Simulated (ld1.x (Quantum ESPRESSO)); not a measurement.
**Pseudopotential generation for gadolinium: PAW, PBE, scalar-relativistic.**

ld1.x (Quantum ESPRESSO) 7.5 input, shortened:

```
&input
   title='Gd', zed=64., rel=1, dft='PBE', iswitch=3,
   config='[Xe] 4f7 5d1 6s2 6p0'
 /
 &inputp
   pseudotype=3, lpaw=.true., tm=.true., lloc=-1, rcloc=1.55,
   nlcc=.false.,
   which_augfun='PSQ', rmatch_augfun_nc=.true.
 /
8
5S  1  0   2.00   0.00  1.70  2.10  0.0
6S  2  0   2.00   0.00  1.70  2.10  0.0
5P  2  1   6.00   0.00  2.40  2.90  0.0
6P  3  1   0.00   0.00  2.40  2.90  0.0
5D  3  2   1.00   0.00  2.25  3.05  0.0
5D  3  2   0.00   2.15  2.25  3.05  0.0
4F  4  3   7.00   0.00  1.05  1.40  0.0
4F  4  3   0.00   0.15  1.05  1.40  0.0
 &test
   configts(1)='4f7 5s2 5p6 5d1 6s2 6p0'
 /
```

All-electron outer shells of the reference configuration (PBE, scalar-relativistic, ld1.x):

| shell | level (eV) | outermost node (bohr) | outermost maximum (bohr) |
| --- | --- | --- | --- |
| 4p | -276.39 | 0.29 | 0.54 |
| 4d | -147.72 | 0.27 | 0.56 |
| 5s | -49.74 | 0.65 | 1.20 |
| 5p | -27.26 | 0.70 | 1.35 |
| 4f | -8.70 | – | 0.56 |
| 6s | -4.13 | 1.60 | 3.37 |
| 5d | -2.53 | 0.79 | 1.95 |
| 6p | -1.33 | 1.93 | 4.55 |

Calculated quality:

```
Ghost test                                : ghost state, extra bound levels that the all-electron valence spectrum of the same l lacks: s at -26.2 eV (p not tested); a true bound ghost makes a file unfit for plane-wave use (spherical-Bessel basis up to 400 Ry, 20 bohr box)
Configuration tests                       : test run stopped at test 3 of 7 (negative rho)
Lowest eigenvalue of the overlap operator : -0.51 (p channel); it is negative, so in a basis up to 400 Ry S is not positive definite and the file is unfit for use
Density cutoff estimated by the generator : 507 Ry
```

Note: ghost state, extra bound levels that the all-electron valence spectrum of the same l lacks: s at -26.2 eV (p not tested). A true bound ghost makes a file unfit for plane-wave use. Its overlap operator is not positive definite in a basis up to 400 Ry (lowest eigenvalue p -0.51), so the file is unfit for use: the generalised eigenproblem breaks down once the basis is large enough, and its test numbers describe a broken file.

Generation and tests took about 2.2 s on one core of a shared server CPU.
